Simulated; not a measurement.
Reactions of `O[C]1(F)[CH2][GeH2]1`.

Computed with an electronic-structure code on PBE0-D4/def2-TZVP structures; ΔE is electronic, products minus reactants. CCSD(T)/CBS adds triple-zeta CCSD(T) − MP2 to the extrapolated MP2 energy (def2 sets, frozen cores). This one scheme is used for every species, atoms too. Functionals use def2-TZVPP. No spin–orbit coupling; open shells (•) take unrestricted orbitals. Spin–orbit coupling would lower the free atoms: a little for C, F, O; clearly for Ge. Bonds to Ge are less sure, by a few kJ/mol each and by 10 to 20 or more in all where they break to atoms, as the def2 sets lack core-valence functions. Scalar relativity is left out up to krypton. Each species was taken in one conformer, which may not be the lowest.

```csv
reaction,PBE0-D4 (kcal/mol)
`O[C]1(F)[CH2][GeH2]1` + NH₃ → `N[C]1(F)[CH2][GeH2]1` + H₂O,-3.9
`O[C]1(F)[CH2][GeH2]1` + CH₄ → `C[C]1(F)[CH2][GeH2]1` + H₂O,-2.7
`O[C]1(F)[CH2][GeH2]1` → `F[CH2][GeH]1[CH2][O]1`,0.7
`O[C]1(F)[CH2][GeH2]1` → 2 C• + F• + Ge• + 5 H• + O•,846.7
`O[C]1(F)[CH2][GeH2]1` → `O/C(F)=[CH]\[GeH3]`,-17.2
`O[C]1(F)[CH2][GeH2]1` → `[F][GeH]1[CH2]C[O]1`,-56.4
```

Problem. Give the CCSD(T)/CBS values in the same order. (Estimate.)

Solution. The calculation gave: -4.9, -5.6, -1.5, 846.7, -17.2, -59.9 kcal/mol.

Largest T1 diagnostic: 0.014, for `F[CH2][GeH]1[CH2][O]1`.

Wall times of runs on species here (3 to 12 atoms): PBE0-D4/def2-TZVPP single point (9 runs), 0.2 to 5.5 s each; CCSD(T)/def2-TZVPP single point (9 runs), 0.3 s to 6.5 min each. They ran on 2 to 4 threads of various AMD EPYC and Arm Neoverse processors (where recorded). Some hosts were shared, and the program was a development build.
